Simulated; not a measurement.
`C[B-](C)([NH3+])F`, charge 0, multiplicity 1.

Task: Give a relaxed structure at PBE0-D4/def2-TZVP. (An estimate is asked.)

Result: the program gave:
```xyz
14

C    -0.622   -0.806    1.181
B    -0.314    0.305    0.065
C     1.056    1.127    0.215
N    -0.203   -0.522   -1.398
F    -1.423    1.137   -0.198
H    -0.752   -0.322    2.154
H     0.185   -1.537    1.304
H    -1.548   -1.361    0.985
H     1.026    1.725    1.131
H     1.223    1.831   -0.609
H     1.943    0.487    0.293
H     0.562   -1.189   -1.402
H    -0.061    0.144   -2.151
H    -1.072   -1.019   -1.570
```
Point group Cs.
This is one stationary point; other conformers may exist.

Wall-clock times of runs on this molecule (14 atoms): PBE0-D4/def2-TZVP relaxation, 20 s; PBE0-D4/def2-TZVP vibrational analysis, 3.4 min. They ran on 4 threads of Arm Neoverse V1. The hosts were shared, and the program was a development build.
